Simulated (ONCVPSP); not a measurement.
# Pseudopotential generation for curium: ONCV, PBE, scalar-relativistic.

Cm (Z = 96), optimised norm-conserving Vanderbilt (ONCV), made with ONCVPSP 4.0.1 (PBE, scalar-relativistic). Core [Xe] 4f14 5d10, reference 5f7 6s2 6p6 6d1 7s1 (charge +1). Waves: 6s+7s: rc 2.05 bohr, ncon 3, nbas 8, qcut 6.6 1/bohr, 2 projectors; 6p: rc 1.85 bohr, ncon 4, nbas 8, qcut 4.3 1/bohr, 3 projectors, debl 1.1 Ha; 6d: rc 2.75 bohr, ncon 4, nbas 8, qcut 4.1 1/bohr, 1 projector; 5f: rc 1.55 bohr, ncon 5, nbas 10, qcut 12.8 1/bohr, 2 projectors, debl 0.6 Ha. Local part: polynomial inside 1.30 bohr (lpopt 5, dvloc0 0 Ha). Core correction: Teter function, parameters optimised by the program.

In the p channel the program set the typed energies aside and used -1.190, 0.250, 1.350 Ha.

All-electron outer shells of the reference configuration (PBE, scalar-relativistic, ld1.x):

| shell | level (eV) | outermost node (bohr) | outermost maximum (bohr) |
| --- | --- | --- | --- |
| 5d | -127.46 | 0.40 | 0.73 |
| 6s | -62.49 | 0.72 | 1.23 |
| 6p | -32.38 | 0.82 | 1.49 |
| 5f | -13.21 | 0.40 | 0.91 |
| 7s | -9.89 | 1.60 | 3.11 |
| 6d | -7.83 | 0.98 | 2.19 |

Calculated quality:

```
Cutoffs needed             : 57 Ha and 65 Ha (the cutoffs (Ha) at which the residual kinetic energy of the hardest occupied pseudo-wave falls to 1 and 0.1 mHa per electron)
Ghost test                 : ghosts flagged at negative energy: s at -105.2 eV; GHOST(+) flagged for p at 183.2 eV; a true bound ghost makes a file unfit for plane-wave use
Largest excitation error   : -19 meV (all-electron minus pseudo) for 5f7 6s2 6p6 6d0 7s0, out of 4 test configurations
rms error of d²Exc/dni dnj : 4.09 mHa without and 0.62 mHa with the model core
```

Generation and tests took about 13 s on one core of a shared server CPU.
